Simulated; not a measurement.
Kr3+, 33 electrons, occupied as [Ar] 3d8 4s2 4p5 (not the ground configuration). All-electron calculation, scalar-relativistic Kohn-Sham, SCAN, spin-polarised, spherical densities, finite nucleus; open shells are filled with parallel spins first; meta-GGA in the generalised Kohn-Sham scheme; Fermi nuclear charge, rms radius 4.1884 fm. Program: a radial shooting solver on a logarithmic mesh with Libxc functionals.

X-ray form factor f0, the Fourier transform of the density (f0(0) = 33):

sin(theta)/lambda (1/angstrom),f0 (electrons)
0.05,32.578
0.1,31.396
0.15,29.669
0.2,27.668
0.25,25.636
0.3,23.736
0.4,20.568
0.5,18.122
0.6,16.076
0.8,12.566
1,9.829
1.25,7.622
1.5,6.399
2,5.082

The run behind this took 0.28 s (wall time) on one thread (processor not recorded).
